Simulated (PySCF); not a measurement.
pentafluoroethane (C2HF5), singlet, at a GFN2-xTB geometry.

The PySCF input:
```python
from pyscf import gto, scf

mol = gto.Mole()
mol.atom = '''
    F     1.25114414   -1.24842303    0.51110385
    C     0.93138618   -0.16986459   -0.21865181
    F     1.58780086    0.88349242    0.28892634
    C    -0.59588152    0.07932181   -0.14177913
    F    -1.02306334    0.27591217    1.09732193
    F    -0.92197346    1.14980742   -0.86849803
    F    -1.25576722   -0.96397798   -0.64820994
    H     1.24370323   -0.32804223   -1.26321175
'''
mol.basis = 'sto-3g'
mol.verbose = 4
mol.build()

mf = scf.RHF(mol)
mf.kernel()
```

**Question.** What does this run give for the HOMO energy, nuclear repulsion energy?

**Answer.** 
```json
{
  "HOMO energy": "-10.46 eV",
  "nuclear_repulsion_energy": "358.9916 Eh"
}
```
